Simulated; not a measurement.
`C[SiH2][GeH2][Cl]` and `C[SiH2][GeH2][F]` differ in one element.

PBE0-D4/def2-TZVP geometries, multiplicity 1. Each molecule was computed in one conformer, which needn't be the lowest.

Scalar relativity is left out up to krypton.

| property | `C[SiH2][GeH2][Cl]` |
| --- | --- |
| LUMO energy (PBE/def2-TZVPP) / eV | -1.43 |
| HOMO energy (ωB97M-V/def2-TZVPP) / eV | -9.96 |
| LUMO energy (B3LYP/def2-TZVPP) / eV | -0.80 |
| LUMO energy (ωB97M-V/def2-TZVPP) / eV | 1.22 |
| zero-point energy (PBE0-D4/def2-TZVP) / kJ/mol | 186.8 |
| HOMO–LUMO gap (PBE/def2-TZVPP) / eV | 5.29 |

(1) Give the same properties after the change, and the shifts. (Estimate.)

## Answers

(1) The calculation gave: 
```csv
property,`C[SiH2][GeH2][F]`,shift
LUMO energy (PBE/def2-TZVPP) / eV,-1.36,0.07
HOMO energy (ωB97M-V/def2-TZVPP) / eV,-10.17,-0.21
LUMO energy (B3LYP/def2-TZVPP) / eV,-0.74,0.06
LUMO energy (ωB97M-V/def2-TZVPP) / eV,1.26,0.04
zero-point energy (PBE0-D4/def2-TZVP) / kJ/mol,188.9,2.1
HOMO–LUMO gap (PBE/def2-TZVPP) / eV,5.54,0.25
```

With PBE0 the HOMO falls by 0.20 eV and the LUMO rises by 0.06 eV, so the gap widens by about 0.26 eV. PBE moves the HOMO by -0.18 eV and ωB97M-V by -0.21 eV.

Positive LUMOs are unbound, so they and the gaps depend on the basis.

B3LYP here is the variant with VWN-RPA as its local correlation; programs differ in this.

Wall times of runs on species here (11 atoms): PBE0-D4/def2-TZVPP single point (2 runs), 2.8 to 4.3 s each; B97M-V/def2-TZVPP single point (2 runs), 10 to 11 s each; PBE0-D4/def2-TZVP relaxation (2 runs), 41 to 46 s each; PBE0-D4/def2-TZVP vibrational analysis (2 runs), 2.4 to 2.9 min each. They ran on 4 threads of Arm Neoverse V2 (where recorded). Some hosts were shared, and the program was a development build.
